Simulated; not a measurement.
`BCB(N)[SiH3]` + `NN` → `NN[SiH3]` + `BCBN`  (cleavage of the Si–B bond)

Program: an electronic-structure code. Geometries: PBE0-D4/def2-TZVP. ΔE: electronic, gas phase. CCSD(T)/CBS adds triple-zeta CCSD(T) − MP2 to the extrapolated MP2 energy (def2 sets, frozen cores). This one scheme is used for every species. DFT in def2-TZVPP. Each species was taken in one conformer, which may not be the lowest.

`BCB(N)[SiH3]`:

Cartesian coordinates in Å:
```
B -1.063 -1.327 -1.138
C -0.882 -1.017 0.358
B -0.081 0.363 0.248
N -0.742 1.498 -0.215
Si 1.884 0.479 0.712
H -0.206 -1.883 -1.765
H -2.031 -0.935 -1.729
H -0.277 -1.745 0.900
H -1.823 -0.825 0.883
H -0.301 2.398 -0.302
H -1.715 1.500 -0.482
H 2.452 1.838 0.464
H 2.678 -0.499 -0.085
H 2.108 0.154 2.150
```

`NN`:

```xyz
6

N    -0.684   -0.069   -0.276
N     0.551    0.470    0.157
H    -0.659   -1.079   -0.370
H    -1.390    0.169    0.407
H     1.074   -0.171    0.743
H     1.108    0.680   -0.660
```

`NN[SiH3]`:

Cartesian coordinates in Å:
```
N -0.736 -1.046 -0.990
N -0.774 0.037 -0.092
Si 0.618 0.677 0.677
H -0.068 -0.875 -1.733
H -0.466 -1.892 -0.503
H -1.668 0.496 -0.092
H 1.651 1.129 -0.303
H 1.273 -0.353 1.533
H 0.170 1.828 1.503
```

`BCBN`:

```xyz
11

B     0.936    1.319    0.360
C     0.914   -0.033   -0.377
B    -0.315   -0.784    0.290
N    -1.578   -0.754   -0.291
H     0.424    2.291   -0.121
H     1.400    1.411    1.461
H     0.766    0.055   -1.456
H     1.798   -0.636   -0.147
H    -0.193   -1.373    1.327
H    -2.373   -1.223    0.107
H    -1.779   -0.274   -1.152
```

```json
{"level": "r2SCAN-D4", "ΔE (kJ/mol)": "-54.1", "difference from CCSD(T)/CBS": "1.4"}
{"level": "B97M-V", "ΔE (kJ/mol)": "-53.0", "difference from CCSD(T)/CBS": "2.5"}
{"level": "r2SCAN0-D4", "ΔE (kJ/mol)": "-56.4", "difference from CCSD(T)/CBS": "-0.9"}
{"level": "ωB97X-V", "ΔE (kJ/mol)": "-56.8", "difference from CCSD(T)/CBS": "-1.3"}
{"level": "ωB97M-V", "ΔE (kJ/mol)": "-60.3", "difference from CCSD(T)/CBS": "-4.8"}
{"level": "r2SCAN0", "ΔE (kJ/mol)": "-57.7", "difference from CCSD(T)/CBS": "-2.2"}
{"level": "BHLYP", "ΔE (kJ/mol)": "-69.1", "difference from CCSD(T)/CBS": "-13.6"}
{"level": "CCSD/def2-SVP", "ΔE (kJ/mol)": "-52.7", "difference from CCSD(T)/CBS": "2.8"}
{"level": "HF/CBS(def2)", "ΔE (kJ/mol)": "-78.1", "difference from CCSD(T)/CBS": "-22.6"}
{"level": "CCSD/CBS(def2)", "ΔE (kJ/mol)": "-58.8", "difference from CCSD(T)/CBS": "-3.3"}
{"level": "CCSD(T)/CBS", "ΔE (kJ/mol)": "-55.5", "difference from CCSD(T)/CBS": "0"}
```

Largest T1 diagnostic among the species: 0.013.

The D4 term adds +4.7 kJ/mol with B3LYP and +2.9 kJ/mol with PBE0; it sums over pairs of atoms, weighted by their polarisabilities, and B3LYP, whose exchange is more repulsive, gets the larger term. In def2-TZVPP, CCSD(T) changes the Hartree–Fock value by +22.5 kJ/mol (the triples alone add +3.3 kJ/mol) and MP2 changes it by +15.2 kJ/mol. From PBE to PBE0 (25 % exact exchange), in def2-TZVPP and without D4, ΔE moves by −4.5 kJ/mol.

B3LYP here is the variant with VWN-RPA as its local correlation; programs differ in this.

CCSD(T)/CBS has its own doubt, a few kJ/mol and more with outer-core shells, so smaller differences from it don't rank the levels.

Wall times of runs on species here (6 to 14 atoms): PBE0-D4/def2-TZVPP single point (4 runs), 0.75 to 3 s each; r2SCAN-D4/def2-TZVPP single point (4 runs), 1.6 to 6 s each; wB97X-V/def2-TZVPP single point (4 runs), 2.3 to 9.5 s each; B97M-V/def2-TZVPP single point (4 runs), 2.7 to 12 s each; PBE0-D4/def2-TZVP relaxation (4 runs), 4.5 to 85 s each; PBE0-D4/def2-TZVP vibrational analysis (4 runs), 9 s to 2.4 min each. They ran on 2 to 4 threads of Arm Neoverse V1 or Intel Xeon Platinum 8581C (where recorded). Some hosts were shared with other jobs. The program was a development build.
